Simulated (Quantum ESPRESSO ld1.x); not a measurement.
Question: Species: Am8+. Configuration: [Hg] 5f3 6p4. Method: Dirac Kohn-Sham, LDA (Slater exchange, Perdew-Zunger correlation), spin-unpolarised, spherical densities, point nucleus; open shells fill j = l - 1/2 first; computed with ld1.x of Quantum ESPRESSO 7.5. Some entries of the table are withheld. Estimate them.

orbital,occ.,eigenvalue (eV),r(max) (bohr),<r> (bohr)
1s1/2,2,-125362,0.007645,0.01300
2s1/2,2,-23795.8,0.04618,0.05374
2p1/2,2,-22970.6,0.03266,(1)
2p3/2,4,-18476.4,0.04200,(2)
3s1/2,2,-6155.17,0.1306,0.1402
3p1/2,2,-5780.73,0.1207,0.1314
3p3/2,4,-4736.45,0.1392,0.1506
3d3/2,4,-4151.90,(3),0.1296
3d5/2,6,-3944.00,(4),0.1351
4s1/2,2,-1682.52,0.2901,0.3037
4p1/2,2,-1512.54,0.2857,0.3015
4p3/2,4,-1235.40,0.3214,0.3390
4d3/2,4,-967.355,0.3084,0.3342
4d5/2,6,-916.960,0.3185,0.3452
4f5/2,6,-563.912,0.2684,0.3311
4f7/2,8,-550.400,0.2727,0.3364
5s1/2,2,-467.483,0.5965,0.6242
5p1/2,2,-399.572,0.6115,0.6461
5p3/2,4,-330.186,0.6835,0.7239
5d3/2,4,-230.501,0.7303,0.7954
5d5/2,6,-219.922,0.7530,0.8210
6s1/2,2,-154.019,1.220,1.286
6p1/2,2,-131.383,1.302,1.383
6p3/2,2,-115.894,1.454,1.536
5f5/2,3,-110.327,(5),1.061
5f7/2,0,-108.641,(6),1.077

Answer: 
(1) 2p1/2 <r> (bohr): 0.04333
(2) 2p3/2 <r> (bohr): 0.05399
(3) 3d3/2 r(max) (bohr): 0.1067
(4) 3d5/2 r(max) (bohr): 0.1115
(5) 5f5/2 r(max) (bohr): 0.8991
(6) 5f7/2 r(max) (bohr): 0.9132

Time and hardware: the run behind this took 1 s of wall time on one thread (processor not recorded).
